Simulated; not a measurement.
Reactions of CH5FInN, SMILES `N[CH](F)[InH2]`.

Isolated molecules relaxed with PBE0-D4/def2-TZVP; ΔE leaves out vibrations. CBS: MP2 limit from def2 TZ/QZ plus the TZ coupled-cluster correction, frozen cores. This one scheme is used for every species. Functionals use def2-TZVPP. Elements past krypton have def2 core potentials. For In outer-core shells are correlated without core-valence functions, which leaves a few kJ/mol of doubt a bond. Each species was taken in one conformer, which may not be the lowest.

| reaction | PBE0-D4 (eV) | CCSD/CBS(def2) (eV) | MP2/CBS(def2) (eV) | CCSD(T)/def2-SVP (eV) | CCSD(T)/CBS(def2) (eV) |
| --- | --- | --- | --- | --- | --- |
| `N[CH](F)[InH2]` + H–F → `F[CH](F)[InH2]` + NH₃ | 0.28 | 0.31 | 0.43 | 0.23 | 0.33 |
| `N[CH](F)[InH2]` + `C=CC=N` → `C=C/C=[N]\[InH2]` + `NCF` | -0.62 | -0.66 | -0.72 | -0.69 | -0.67 |
| `N[CH](F)[InH2]` + H₂ → `F[CH2][InH2]` + NH₃ | -0.50 | -0.59 | -0.50 | -0.41 | -0.53 |
| `N[CH](F)[InH2]` + acetaldehyde → `C[C](=O)[InH2]` + `NCF` | -0.20 | -0.18 | -0.18 | -0.19 | -0.19 |
| `N[CH](F)[InH2]` + H₂S → `[SH][InH2]` + `NCF` | -1.52 | -1.52 | -1.55 | -1.51 | -1.50 |
| `N[CH](F)[InH2]` + `COC(=N)O` → `N=C(O)[O][InH2]` + `CC(N)F` | -1.59 | -1.74 | -1.77 | -1.71 | -1.72 |
| `N[CH](F)[InH2]` → `[CH]F` + `[NH2][InH2]` | 3.51 | 3.11 | 3.39 | 3.20 | 3.15 |

Largest T1 diagnostic: 0.018, for `[CH]F`.

Wall times of runs on species here (2 to 11 atoms): PBE0-D4/def2-TZVPP single point (18 runs), 0.05 to 7 s each on 2 to 4 threads; PBE0-D4/def2-TZVP vibrational analysis (18 runs), 0.15 s to 5.1 min each on 2 to 4 threads, plus one NVIDIA H100 GPU for one of the runs. They ran on various AMD EPYC, Arm Neoverse and Intel Xeon processors (where recorded). Some hosts and some GPUs were shared, and the program was a development build.
